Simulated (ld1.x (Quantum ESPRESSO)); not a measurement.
u(r) = r·R(r): atom against pseudo-atom (nobelium)

Columns: radius, all-electron u(r) and pseudo u(r) of the 6d shell (level -1.58 eV) of nobelium in the configuration [Xe] 4f14 5d10 5f13 6s2 6p6 6d1 7s2 7p0; LDA (PZ), scalar-relativistic, TM scheme, ld1.x (Quantum ESPRESSO) 7.5.

```json
{"r (bohr)": "0.160", "all-electron": "-0.0665", "pseudo": "-0.0015"}
{"r (bohr)": "0.320", "all-electron": "-0.0567", "pseudo": "-0.0116"}
{"r (bohr)": "0.480", "all-electron": "0.1949", "pseudo": "-0.0370"}
{"r (bohr)": "0.640", "all-electron": "0.2162", "pseudo": "-0.0812"}
{"r (bohr)": "0.800", "all-electron": "0.0793", "pseudo": "-0.1437"}
{"r (bohr)": "0.960", "all-electron": "-0.0955", "pseudo": "-0.2199"}
{"r (bohr)": "1.120", "all-electron": "-0.2512", "pseudo": "-0.3024"}
{"r (bohr)": "1.280", "all-electron": "-0.3716", "pseudo": "-0.3829"}
{"r (bohr)": "1.440", "all-electron": "-0.4576", "pseudo": "-0.4539"}
{"r (bohr)": "1.600", "all-electron": "-0.5153", "pseudo": "-0.5100"}
{"r (bohr)": "1.760", "all-electron": "-0.5510", "pseudo": "-0.5493"}
{"r (bohr)": "1.920", "all-electron": "-0.5704", "pseudo": "-0.5723"}
{"r (bohr)": "2.080", "all-electron": "-0.5779", "pseudo": "-0.5815"}
{"r (bohr)": "2.240", "all-electron": "-0.5768", "pseudo": "-0.5804"}
{"r (bohr)": "2.400", "all-electron": "-0.5697", "pseudo": "-0.5723"}
{"r (bohr)": "2.560", "all-electron": "-0.5584", "pseudo": "-0.5598"}
{"r (bohr)": "2.720", "all-electron": "-0.5442", "pseudo": "-0.5447"}
{"r (bohr)": "2.880", "all-electron": "-0.5280", "pseudo": "-0.5282"}
{"r (bohr)": "3.040", "all-electron": "-0.5106", "pseudo": "-0.5107"}
{"r (bohr)": "3.200", "all-electron": "-0.4925", "pseudo": "-0.4925"}
{"r (bohr)": "3.360", "all-electron": "-0.4739", "pseudo": "-0.4739"}
{"r (bohr)": "3.520", "all-electron": "-0.4552", "pseudo": "-0.4552"}
{"r (bohr)": "3.680", "all-electron": "-0.4365", "pseudo": "-0.4365"}
{"r (bohr)": "3.840", "all-electron": "-0.4180", "pseudo": "-0.4180"}
{"r (bohr)": "4.000", "all-electron": "-0.3997", "pseudo": "-0.3997"}
{"r (bohr)": "4.160", "all-electron": "-0.3819", "pseudo": "-0.3819"}
```

How many radial nodes do the two functions have?

The all-electron 6d function has n − l − 1 = 3 (the table is too coarse to show those close to the nucleus); the pseudo-wave has 0, since the states of the same l below it are removed with the core.

At about which radius was the pseudo-wave matched?

3.20 bohr. The columns agree to 0.0005 from 2.72 bohr on; several derivatives are matched, so the curves merge somewhat inside the radius.

Is the pseudo-wave norm-conserving?

Yes: the TM scheme keeps the norm inside the radius equal to the all-electron one, which fixes the energy derivative of the logarithmic derivative at the level.

Time and hardware: the run behind this needed 4.2 s on one thread (processor not recorded).
